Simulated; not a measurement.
Reaction (redistribution): `N[SiH](S)CCl` + `C[S][Zn][OH]` → `N[SiH](O)CCl` + `C[S][Zn][SH]`

Gas-phase electronic energies from the program, PBE0-D4/def2-TZVP geometries. CCSD(T)/CBS is the MP2 limit (def2-TZVPP, def2-QZVPP) plus CCSD(T) − MP2 in def2-TZVPP, frozen cores. Functionals use def2-TZVPP. Scalar relativity is left out up to krypton. One conformer a species, not always the lowest.

`N[SiH](S)CCl`:

Cartesian coordinates in Å:
```
N 0.802 -1.328 -0.664
Si -0.027 0.166 -0.708
S 1.127 1.968 -0.604
C -1.235 0.125 0.734
Cl -0.322 -0.087 2.261
H 1.117 -1.666 0.233
H 1.471 -1.550 -1.385
H -0.743 0.298 -2.000
H 1.537 1.734 0.656
H -1.928 -0.713 0.656
H -1.800 1.052 0.821
```

`C[S][Zn][OH]`:

Cartesian coordinates in Å:
```
C -1.136 -1.089 0.498
S 0.668 -1.071 0.770
Zn 1.284 0.653 -0.353
O 1.822 2.006 -1.367
H -1.515 -1.955 1.041
H -1.614 -0.196 0.896
H -1.385 -1.206 -0.555
H 1.877 2.858 -0.930
```

`N[SiH](O)CCl`:

Cartesian coordinates in Å:
```
N 0.436 0.955 1.277
Si -0.628 0.040 0.308
O -1.513 0.839 -0.826
C 0.446 -1.239 -0.560
Cl 1.599 -0.366 -1.627
H 1.337 1.227 0.917
H 0.088 1.624 1.944
H -1.647 -0.594 1.174
H -1.023 1.255 -1.538
H -0.134 -1.904 -1.200
H 1.039 -1.838 0.130
```

`C[S][Zn][SH]`:

```xyz
8

C     1.454   -0.181    0.871
S     0.635    1.352    0.315
Zn   -1.239    0.616   -0.466
S    -3.133   -0.102   -1.227
H     2.420    0.120    1.276
H     1.625   -0.869    0.045
H     0.889   -0.678    1.657
H    -2.650   -0.259   -2.472
```

(1) Is it downhill or uphill in electronic energy at CCSD(T)/CBS, and by how much? (Estimate.)

(2) What do these levels give: r2SCAN-D4, ωB97X-V, SCS-MP2/def2-TZVPP, CCSD/def2-TZVPP, MP2/def2-QZVPP, HF/CBS(def2)? (An estimate is asked.)

Largest T1 diagnostic among the species: 0.015.

Results:

(1) Computed: Downhill: ΔE = -1.04 eV.

(2) The calculation gave: r2SCAN-D4 -1.03, ωB97X-V -1.03, SCS-MP2/def2-TZVPP -1.02, CCSD/def2-TZVPP -1.07, MP2/def2-QZVPP -0.99, HF/CBS(def2) -1.28 eV.

From PBE to PBE0 (25 % exact exchange), in def2-TZVPP and without D4, ΔE moves by −0.10 eV. In def2-TZVPP, CCSD(T) changes the Hartree–Fock value by +0.27 eV (the triples alone add +0.04 eV) and MP2 changes it by +0.30 eV.

Wall-clock times of runs on species here (8 to 11 atoms): PBE0-D4/def2-TZVPP single point (4 runs), 1.9 to 4.4 s each; r2SCAN-D4/def2-TZVPP single point (4 runs), 2.5 to 6 s each; wB97X-V/def2-TZVPP single point (4 runs), 4.2 to 9.5 s each; PBE0-D4/def2-TZVP relaxation (4 runs), 35 to 59 s each; PBE0-D4/def2-TZVP vibrational analysis, 87 s; CCSD(T)/def2-TZVPP single point (2 runs), 3 to 3.4 min each. They ran on 4 threads of various Arm Neoverse and Intel Xeon processors (where recorded). Some hosts were shared with other jobs. The program was a development build.
